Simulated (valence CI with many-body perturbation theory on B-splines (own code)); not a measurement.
# Sensitivity of CI+MBPT for Cf77+

Computed by relativistic CI+MBPT: three valence electrons over a frozen Dirac-Fock core [Ar], radial functions for each j: 6 s, 6 p, 5 d, 5 f, 1 g, with the one-electron correlation potential Σ1, the two-electron term Σ2, the three-electron term Σ3, Breit, model QED; selected CI, second order for the rest, scaled by the run's own slope (own B-spline code, finite nucleus).

The last digits are not significant, and no measured levels were compared; by estimate large intervals hold to a few tenths of a per cent, small ones and those within an open d or f shell to about a per cent. Only levels of the ground parity were solved; by the run's estimate the other parity begins above the list, which can be wrong where configurations are misplaced.

The reference run has the lowest level (3d3/2^3) J=3/2 and an ionisation energy of 10332.7 eV. Its largest variational space holds 2001 state functions.

Levels are named by their leading jj configuration (3d3/2^4 stands for four electrons in 3d with j = 3/2), which in mixed levels can hold well under half, so a name can repeat and another be missing. Letters in brackets count levels of one name in rising energy.

Changed runs:
A. cutoff of virtual states (hartree) 19208 → 42720; scale of Σ1 1 → 0.9
B. natural orbitals for correlation on → off
C. scale of Σ1 1 → 0; scale of Σ2 1 → 0.8
D. factor on the speed of light 1 → 0.9 (bad on purpose)

Excitation energies of the reference run in cm⁻¹, and shifts in cm⁻¹:

```json
{"Level": "(3d3/2^2 3d5/2) J=5/2 [a]", "Reference": "2126280", "A": "-511", "B": "-1197", "C": "-6324", "D": "+545190"}
{"Level": "(3d3/2^2 3d5/2) J=3/2", "Reference": "2194820", "A": "-512", "B": "-733", "C": "-5849", "D": "+546150"}
{"Level": "(3d3/2^2 3d5/2) J=9/2", "Reference": "2220720", "A": "-511", "B": "-910", "C": "-6318", "D": "+536536"}
{"Level": "(3d3/2^2 3d5/2) J=7/2", "Reference": "2238360", "A": "-514", "B": "-760", "C": "-6011", "D": "+540742"}
{"Level": "(3d3/2^2 3d5/2) J=1/2", "Reference": "2256780", "A": "-514", "B": "-325", "C": "-5441", "D": "+545249"}
{"Level": "(3d3/2^2 3d5/2) J=5/2 [b]", "Reference": "2550350", "A": "-523", "B": "+1305", "C": "-4962", "D": ""}
{"Level": "Ionisation energy (eV)", "Reference": "10332.7", "A": "-0.29", "B": "-0.39", "C": "-4.2", "D": "+59.7"}
```

A blank means that the level has no clear partner in that run.

Run times: 5 timed runs behind this took 23 to 25 s of wall time each (median 23 s), on one thread of Arm Neoverse N1. The hosts were shared, so the times are rough.
